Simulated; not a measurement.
Values are calculated unless marked as measured or tabulated.
All-electron atom: Cm XXXII in [Kr] 4d10 4f14 5s2 5p3.

Level of theory: scalar-relativistic Kohn-Sham, TASK exchange with Perdew-Wang LDA correlation, spin-polarised, spherical densities, finite nucleus; open shells are filled with parallel spins first (spin-orbit coupling, left out, can overturn this in heavy ions); meta-GGA in the generalised Kohn-Sham scheme; Fermi nuclear charge, rms radius 5.8153 fm (a radial shooting solver on a logarithmic mesh with Libxc functionals).

Energy parts (hartree):
part                       energy
total                 -30776.7670
kinetic                36908.1218
electron-nucleus      -76315.7195
Hartree                 9101.1818
exchange-correlation    -470.3512

Orbitals (lengths in bohr, moments of r in powers of bohr; r(90%) holds 90 % of the orbital's charge):
1s up: occ. 1; eigenvalue (hartree) -4769.374; r(90%) 0.0238
1s down: occ. 1; eigenvalue (hartree) -4769.314; r(90%) 0.0238
2s up: occ. 1; eigenvalue (hartree) -935.6100; r(90%) 0.0841
2s down: occ. 1; eigenvalue (hartree) -935.5806; r(90%) 0.0841
2p up: occ. 3; eigenvalue (hartree) -771.7897; r(90%) 0.0830
2p down: occ. 3; eigenvalue (hartree) -771.7405; r(90%) 0.0830
3s up: occ. 1; eigenvalue (hartree) -264.4695; r(90%) 0.204
3s down: occ. 1; eigenvalue (hartree) -264.4389; r(90%) 0.204
3p up: occ. 3; eigenvalue (hartree) -219.2955; r(90%) 0.215
3p down: occ. 3; eigenvalue (hartree) -219.2595; r(90%) 0.215
3d up: occ. 5; eigenvalue (hartree) -182.5530; r(90%) 0.203
3d down: occ. 5; eigenvalue (hartree) -182.5160; r(90%) 0.203
4s up: occ. 1; eigenvalue (hartree) -92.70552; r(90%) 0.424
4s down: occ. 1; eigenvalue (hartree) -92.65302; r(90%) 0.424
4p up: occ. 3; eigenvalue (hartree) -77.76870; r(90%) 0.462
4p down: occ. 3; eigenvalue (hartree) -77.71251; r(90%) 0.461
4d up: occ. 5; eigenvalue (hartree) -63.61775; r(90%) 0.486
4d down: occ. 5; eigenvalue (hartree) -63.54826; r(90%) 0.484
4f up: occ. 7; eigenvalue (hartree) -49.03239; r(90%) 0.485
4f down: occ. 7; eigenvalue (hartree) -48.95061; r(90%) 0.483
5s up: occ. 1; eigenvalue (hartree) -43.23980; r(90%) 0.798
5s down: occ. 1; eigenvalue (hartree) -42.70713; r(90%) 0.793
5p up: occ. 3; eigenvalue (hartree) -37.73602; r(90%) 0.867

The highest occupied level is 5p up at -1026.8 eV. The electron density at the nucleus is 9.712e+06 e/bohr^3 (large components only). Summed over all electrons, <r^2> = 6.197 bohr^2, which gives a Langevin (diamagnetic) susceptibility term of -4.91 x 10^-6 cm^3/mol. For comparison, the ionisation energy in NIST's Atomic Spectra Database is 1030 eV (theoretical). In exact Kohn-Sham theory the highest level is minus the ionisation energy, but local and semilocal functionals leave it too shallow, through self-interaction and a potential that decays too fast; potentials with the right tail come closer.

Empty levels of this run are not shown, since the potential may be unsettled where no density lies.

Run time: the run behind this needed 0.24 s (wall time) on one thread (processor not recorded).
